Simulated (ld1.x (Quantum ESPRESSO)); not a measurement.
Results of a calculation; reference values are marked as such.
Hardness and transferability of assorted potentials

Generated with ld1.x 7.5 (TM, RRKJ, ultrasoft, PAW), atompaw 4.2 or ONCVPSP 4.0.1. The cutoff is in Ry: for ld1.x and atompaw files where the sum of valence levels is converged to 10 mRy in a Bessel basis, for ONCV files where the hardest occupied wave has 1 mHa per electron of residual kinetic energy. The error is the largest all-electron minus pseudo excitation energy over each file’s own test configurations (ionisations up to +4, promotions, holes and added fractions of an electron), all of which were solved. The labels leave out finer settings (local radius, basis sizes, second energies), which also bear on the numbers. Spin-polarised tests are not counted. The rows are a selection from randomly drawn settings: files with unsolved tests, undetermined cutoffs or missed reference levels are left out.

A true bound ghost makes a file unfit for plane-wave use even where its test errors are small: the radial tests pick states by their node count and pass the ghost by.

| element | potential | cutoff (Ry) | largest error (meV) | bound ghosts |
| --- | --- | --- | --- | --- |
| P | TM, PBE, scalar-relativistic, rc 1.55/1.65/1.70 (spd), local smoothed, core correction yes, reference 3s2 3p3 | 21 | +87 | none |
| Zn | ultrasoft, PBE, scalar-relativistic, rc 1.95/1.65/1.05 (spd), local smoothed, core correction yes, reference 3d10 4s0 4p0 | 140 | -184 | s, p |
| Se | ultrasoft, LDA (PZ), fully relativistic, rc 1.70/1.30/1.35 (spd), local smoothed, core correction no, reference 4s2 4p2.5 | 35 | +182 | p3/2, p1/2 |
| Te | TM semilocal, revPBE, scalar-relativistic, rc 1.60/1.80/0.85 (spd), local d, core correction yes, reference 4d10 5s2 5p4 | 160 | -200 | none |
| Fr | TM, PBE, scalar-relativistic, rc 4.00/4.10/4.20 (spd), local s, core correction yes, reference 6d0 7s0 7p1 | 6 | -14 | p |

**Question.** Fill in the row for Ba: TM, LDA (PZ), scalar-relativistic, rc 4.15/4.05/3.55/4.20 (spdf), local smoothed, core correction no, reference 5d1 6s1 6p0.

**Answer.** cutoff 8 Ry, largest error +340 meV, bound ghosts: none.

**Question.** Fill in the row for Rb: TM, PBE, scalar-relativistic, rc 1.80/1.65/4.20 (spd), local smoothed, core correction no, reference 4s2 4p6 4d1 5s0 5p0.

**Answer.** cutoff 40 Ry, largest error +12 meV, bound ghosts: d.

**Question.** Fill in the row for Po: TM semilocal, PBE, scalar-relativistic, rc 1.85/1.85 (sp), local s, core correction no, reference 6s2 6p3.75.

**Answer.** cutoff 35 Ry, largest error +122 meV, bound ghosts: none.

Run times: 8 timed runs behind this took 0.76 to 1.8 s of wall time each (median 1.3 s), on one thread (processor not recorded).
